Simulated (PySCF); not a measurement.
[(1R,2S)-2-fluorocyclopropyl]methanol (C4H7FO), SMILES OC[C@H]1C[C@@H]1F.

Geometry: PBE0-D3(BJ)/def2-SVP. The values are those of a single conformer.

Two levels are set side by side: PBE/def2-TZVP (PySCF) and B3LYP/def2-TZVP (PySCF). Same geometry, gas phase. Differences are taken from unrounded values.

```json
[
 {"quantity": "orbital gap (eV)", "B3LYP": "8.18"},
 {"quantity": "highest occupied level (eV)", "B3LYP": "-7.64"},
 {"quantity": "lowest empty level (eV)", "B3LYP": "0.54"},
 {"quantity": "dipole moment (D)", "B3LYP": "0.76"},
 {"quantity": "mean polarisability (bohr³)", "B3LYP": "51.1"}
]
```

Q: What does PBE give, and how far is it from B3LYP? (The exact figures need the calculation; the answer reports its results.)

A: 
```csv
quantity,PBE,PBE minus B3LYP
orbital gap (eV),6.33,-1.86
highest occupied level (eV),-6.27,1.37
lowest empty level (eV),0.05,-0.49
dipole moment (D),0.76,0.00
mean polarisability (bohr³),52.7,1.6
```

PBE's occupied levels lie high since its potential decays too fast outside the molecule; exact exchange lowers them and widens the gap. PBE's more diffuse valence density responds more strongly to a field. Differences between two approximate levels are no errors against the true value.

Rough cost on one machine, each run with all the roots and properties that it gave: B3LYP against PBE within a factor of 2.
